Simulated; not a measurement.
Values are calculated unless marked as measured or tabulated.
Question: Excited configurations of neutral einsteinium: one electron is placed in a higher orbital outside [Rn] 5f11 7s1. The ground configuration is [Rn] 5f11 7s2. Code: a radial shooting solver on a logarithmic mesh with Libxc functionals. Model: scalar-relativistic Kohn-Sham, r2SCAN, spin-polarised, spherical densities, finite nucleus; open shells are filled with parallel spins first (spin-orbit coupling, left out, can overturn this in heavy ions); meta-GGA in the generalised Kohn-Sham scheme; Fermi nuclear charge, rms radius 5.85 fm (estimated from 0.836 A^(1/3) + 0.57 fm). Excitation = E - E(ground); binding = E(ion) - E, where the ion is the core of charge +1; n* = 1/sqrt(2 binding) in atomic units, and the quantum defect is n - n*.

outer orbital  excitation (eV)  binding (eV)     n*  quantum defect  eigenvalue (eV)  <r> (bohr)
6d                       2.623         3.505  1.970           4.030           -0.923       3.987
7p                       2.516         3.612  1.941           5.059           -1.967       5.513

Estimate the row for 7d.

Answer: excitation (eV) 4.770; binding (eV) 1.358; n* 3.165; quantum defect 3.835; eigenvalue (eV) -0.689; <r> (bohr) 12.53. The Delta-SCF ionisation energy is 6.128 eV (NIST Atomic Spectra Database: 6.368 eV, measured). Self-interaction in the functional shifts the binding energies and quantum defects, so they are the method's values and not measured ones. Open shells are spherical and high-spin; term and fine-structure splittings are not resolved. Spin-orbit splitting is averaged out at the scalar-relativistic level.

Cost: 5 timed runs behind this needed 0.34 to 1.1 s of wall time each (median 0.37 s), on one thread (processor not recorded).
